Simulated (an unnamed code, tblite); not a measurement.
Cost and result up the ladder for GeCl(OiPr)3 (C9H21ClGeO3) (35 atoms). The state is a singlet with charge 0. Geometry: r2SCAN-D4/def2-SVP.

```csv
atom,x (Å),y (Å),z (Å)
Ge1,-0.916,0.480,0.190
Cl2,-2.936,0.748,0.885
O3,-0.522,-1.233,0.341
C4,-1.396,-2.270,-0.139
C5,-0.965,-3.551,0.551
C6,-1.324,-2.361,-1.656
H7,-2.434,-2.028,0.163
H8,0.077,-3.791,0.286
H9,-1.608,-4.392,0.248
H10,-1.027,-3.438,1.643
H11,-1.613,-1.406,-2.123
H12,-0.295,-2.598,-1.972
H13,-1.996,-3.148,-2.032
O14,0.242,1.374,1.153
C15,0.419,1.096,2.557
C16,0.775,2.414,3.221
C17,1.485,0.028,2.734
H18,-0.540,0.731,2.979
H19,1.707,2.811,2.788
H20,0.920,2.280,4.304
H21,-0.023,3.154,3.061
H22,1.188,-0.899,2.221
H23,2.439,0.376,2.305
H24,1.643,-0.195,3.802
O25,-0.849,1.120,-1.442
C26,0.409,1.600,-1.968
C27,0.077,2.337,-3.251
C28,1.376,0.445,-2.179
H29,0.846,2.308,-1.238
H30,-0.379,1.645,-3.977
H31,0.986,2.768,-3.697
H32,-0.638,3.148,-3.052
H33,1.577,-0.085,-1.234
H34,0.957,-0.279,-2.896
H35,2.338,0.811,-2.573
```

The unnamed code on 2 threads of AMD EPYC 7R13 on a shared host and a share (18 GiB) of an NVIDIA H100 80GB HBM3; xTB runs through tblite. Times are rough, summed over both states, and most runs start from the orbitals of an earlier one. ωB97M-V/def2-TZVP serves as the yardstick here, not as an exact answer. The other state is a doublet.

The xTB rows come from tblite. Single mean-field runs in def2-TZVP are fitted with def2-universal-jkfit. HOMO above LUMO, or a gap near zero within one spin, warns that the state may not be the lowest or that an electron is smeared out.

Raw xTB energies of ions are shifted by several eV.

| level | functions | vertical IE (eV) | difference from ωB97M-V/def2-TZVP (eV) | remarks |
| --- | --- | --- | --- | --- |
| ωB97M-V/def2-TZVP (with forces) | 583 | 10.02 | 0.00 | – |
| GFN1-xTB | 108 | 14.05 | 4.02 | – |
| PBE-D4/def2-TZVP (with forces) | 583 | 8.80 | -1.22 | gap within one spin near zero (+1 doublet) |
| PBE0-D4/def2-TZVP | 583 | 9.54 | -0.48 | – |
| GFN2-xTB | 87 | 13.32 | 3.30 | – |

Problem. Estimate how long each takes.

Solution. PBE-D4/def2-TZVP (with forces) 15 s; PBE0-D4/def2-TZVP 18 s; ωB97M-V/def2-TZVP (with forces) 51 s. On shared hardware such times vary by a factor of up to 3.
